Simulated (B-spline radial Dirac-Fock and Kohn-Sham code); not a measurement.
## How the binding energies of Np⁴⁺ add up

System: the Np⁴⁺ ion, [Rn] 5f3; nuclear rms radius 5.7436 fm (A = 237).

Level of theory: Dirac-Fock energy differences between relaxed states, corrected for Breit and QED terms; a radial atomic solver. Correlation and solid-state effects are left out. Energies are counted from the vacuum level.

All terms are in eV, carry their sign (relaxation lowers the binding energy) and add up to the binding energy; ⟨r⟩ is the mean radius of the orbital in the initial state.

```tsv
subshell	−ε (Koopmans)	relaxation	Breit	self-energy	vacuum polarisation	binding energy	⟨r⟩ (bohr)
1s	119580.7	-104.39	-498.38	-356.61	90.51	118711.8	0.013
2s	22649.6	-62.02	-62.11	-58.68	14.38	22481.1	0.056
2p1/2	21823.2	-67.94	-102.81	-5.41	1.74	21648.8	0.045
2p3/2	17779.7	-61.64	-54.44	-5.38	-0.43	17657.8	0.055
3s	5854.1	-34.65	-12.28	-13.79	3.37	5796.8	0.145
3p1/2	5479.0	-36.28	-20.76	-1.62	0.45	5420.8	0.136
3p3/2	4535.3	-32.82	-10.21	-1.42	-0.13	4490.7	0.154
3d3/2	3945.6	-36.58	-9.03	0.88	-0.15	3900.7	0.133
3d5/2	3756.7	-35.44	-5.93	0.40	-0.14	3715.6	0.139
4s	1577.9	-15.56	-2.78	-3.67	0.90	1556.7	0.314
4p1/2	1407.1	-15.73	-4.85	-0.35	0.11	1386.3	0.313
4p3/2	1156.6	-13.93	-2.01	-0.30	-0.05	1140.3	0.348
4d3/2	883.9	-14.23	-1.47	0.27	-0.05	868.4	0.345
4d5/2	837.7	-13.70	-0.72	0.16	-0.05	823.4	0.355
4f5/2	478.3	-14.55	0.03	0.24	-0.04	464.0	0.344
4f7/2	466.3	-14.27	0.36	0.20	-0.04	452.5	0.349
5s	398.3	-5.75	-0.58	-0.90	0.22	391.3	0.657
5p1/2	328.9	-5.48	-1.01	-0.05	0.02	322.4	0.683
5p3/2	269.0	-4.64	-0.33	-0.04	-0.02	264.0	0.757
5d3/2	163.7	-3.97	-0.15	0.08	-0.01	159.6	0.846
5d5/2	154.5	-3.74	0.00	0.06	-0.01	150.8	0.873
5f	48.01	-1.76	0.12	0.04	-0.01	46.40	1.271
6s	97.24	-0.98	-0.11	-0.19	0.05	96.01	1.434
6p1/2	73.98	-0.87	-0.18	0.00	0.00	72.93	1.564
6p3/2	62.46	-0.61	-0.05	0.00	0.00	61.80	1.753
```

For the deepest level, K (1s), the Breit terms make up -0.420 % of the binding energy, QED -0.224 % and orbital relaxation -0.088 %.

Spin-orbit splittings: 2p 3990.9 eV, 3p 930.2 eV, 3d 185.1 eV, 4p 246.0 eV, 4d 45.08 eV, 4f 11.43 eV, 5p 58.39 eV, 5d 8.82 eV.

Going to the tabulated ground configuration of the next ion removes an electron from O6,7 (5f), computed at 46.40 eV. NIST lists 48 ± 1.9 eV as the ionisation energy of this species (theoretical), +1.60 eV from the computed value, within the stated uncertainty.
